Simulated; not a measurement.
Computed with an electronic-structure code on PBE0-D4/def2-TZVP structures; ΔE is electronic, products minus reactants. CCSD(T)/CBS adds triple-zeta CCSD(T) − MP2 to the extrapolated MP2 energy (def2 sets, frozen cores). DFT in def2-TZVPP. For Se outer-core shells are correlated without core-valence functions, which leaves a few kJ/mol of doubt a bond. Scalar relativity is left out up to krypton. Each species was taken in one conformer, which may not be the lowest.

Reaction (formal exchange of groups at the Se–Si bond): `FCO[SiH2][SeH]` + `C=C(F)[SiH3]` → `C=C(F)[SiH2][SeH]` + `FCO[SiH3]`

```
         level  ΔE (kJ/mol)
       ωB97X-V         10.1
CCSD/CBS(def2)          9.5
```

Question: What does CCSD(T)/CBS give? (Estimate.)

Answer: The calculation gave: +9.9 kJ/mol. The listed levels differ from it by 0.2, -0.4 kJ/mol.

Largest T1 diagnostic among the species: 0.013.

CCSD(T)/CBS has its own doubt, a few kJ/mol and more with outer-core shells, so smaller differences from it don't rank the levels.

Wall times of runs on species here (9 to 10 atoms): PBE0-D4/def2-TZVPP single point (4 runs), 2.3 to 4 s each; CCSD(T)/def2-TZVPP single point (4 runs), 56 s to 4.4 min each. They ran on 2 to 4 threads of various Arm Neoverse and Intel Xeon processors. The hosts were shared, so the times are rough. The program was a development build.
